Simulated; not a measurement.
Species: I18+. Configuration: [Ar] 3d10 4s2 4p5. All-electron calculation, Dirac Kohn-Sham, PBE, spin-unpolarised, spherical densities, point nucleus; open shells are shared between the two j in proportion to 2j + 1; speed of light set to 274.072 atomic units (2 times the physical value, a model run). Program: a radial shooting solver on a logarithmic mesh with Libxc functionals.

Unscreened Slater integrals over Kohn-Sham orbitals (hartree). Large and small components are both included.

\begin{tabular}{lr}
integral & value \\ \hline
F0(4p3/2,4p3/2) & 1.2608 \\
F2(4p3/2,4p3/2) & 0.66608 \\
F0(4p3/2,4p1/2) & 1.2646 \\
G2(4p3/2,4p1/2) & 0.66782 \\
F0(4p3/2,4s1/2) & 1.2750 \\
G1(4p3/2,4s1/2) & 0.87182 \\
F0(4p3/2,3d5/2) & 1.6086 \\
F2(4p3/2,3d5/2) & 0.43234 \\
G1(4p3/2,3d5/2) & 0.14130 \\
G3(4p3/2,3d5/2) & 0.14033 \\
F0(4p1/2,4p1/2) & 1.2686 \\
F0(4p1/2,4s1/2) & 1.2790 \\
G1(4p1/2,4s1/2) & 0.87425 \\
F0(4p1/2,3d5/2) & 1.6170 \\
G3(4p1/2,3d5/2) & 0.14162 \\
F0(4s1/2,4s1/2) & 1.2901 \\
F0(4s1/2,3d5/2) & 1.6325 \\
G2(4s1/2,3d5/2) & 0.14251 \\
F0(3d5/2,3d5/2) & 3.1845 \\
F2(3d5/2,3d5/2) & 1.6070 \\
F4(3d5/2,3d5/2) & 1.0300 \\
\end{tabular}

The calculation behind this took 0.1 s of wall time on one thread (processor not recorded).
